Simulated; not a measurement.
Start from `CC[SiH2]P` and change one atom or group to get `CC[SiH2][SnH3]`.

PBE0-D4/def2-TZVP geometries, multiplicity 1. Each molecule was computed in one conformer, which needn't be the lowest.

Elements past krypton have def2 core potentials.

```tsv
property	`CC[SiH2]P`
LUMO energy (B3LYP/def2-TZVPP) / eV	0.13
size of the dipole moment (PBE/def2-TZVPP) / D	1.03
HOMO–LUMO gap (PBE/def2-TZVPP) / eV	5.78
HOMO energy (PBE/def2-TZVPP) / eV	-6.28
HOMO energy (B3LYP/def2-TZVPP) / eV	-7.17
size of the dipole moment (B3LYP/def2-TZVPP) / D	1.01
```

(1) Give the same properties after the change, and the shifts. (Estimate.)

## Answers

(1) The calculation gave: 
| property | `CC[SiH2][SnH3]` | shift |
| --- | --- | --- |
| LUMO energy (B3LYP/def2-TZVPP) / eV | -0.20 | -0.33 |
| size of the dipole moment (PBE/def2-TZVPP) / D | 1.39 | 0.36 |
| HOMO–LUMO gap (PBE/def2-TZVPP) / eV | 5.83 | 0.05 |
| HOMO energy (PBE/def2-TZVPP) / eV | -6.59 | -0.31 |
| HOMO energy (B3LYP/def2-TZVPP) / eV | -7.44 | -0.27 |
| size of the dipole moment (B3LYP/def2-TZVPP) / D | 1.39 | 0.38 |

With PBE0 the HOMO falls by 0.25 eV and the LUMO falls by 0.35 eV, so the gap narrows by about 0.10 eV. PBE moves the HOMO by -0.31 eV and ωB97M-V by -0.15 eV. Dipoles are sizes alone; their direction can turn.

B3LYP here is the variant with VWN-RPA as its local correlation; programs differ in this.

Positive LUMOs are unbound, so they and the gaps depend on the basis.

Wall-clock times of runs on species here (13 to 14 atoms): PBE0-D4/def2-TZVPP single point (2 runs), 1.6 to 3.3 s each on 2 to 4 threads, plus one NVIDIA H100 GPU for one of the runs; PBE0-D4/def2-TZVP vibrational analysis, 2.8 min on 4 threads. The processor was AMD EPYC 7R13 (where recorded). Some hosts and some GPUs were shared, so the times are rough. The program was a development build.
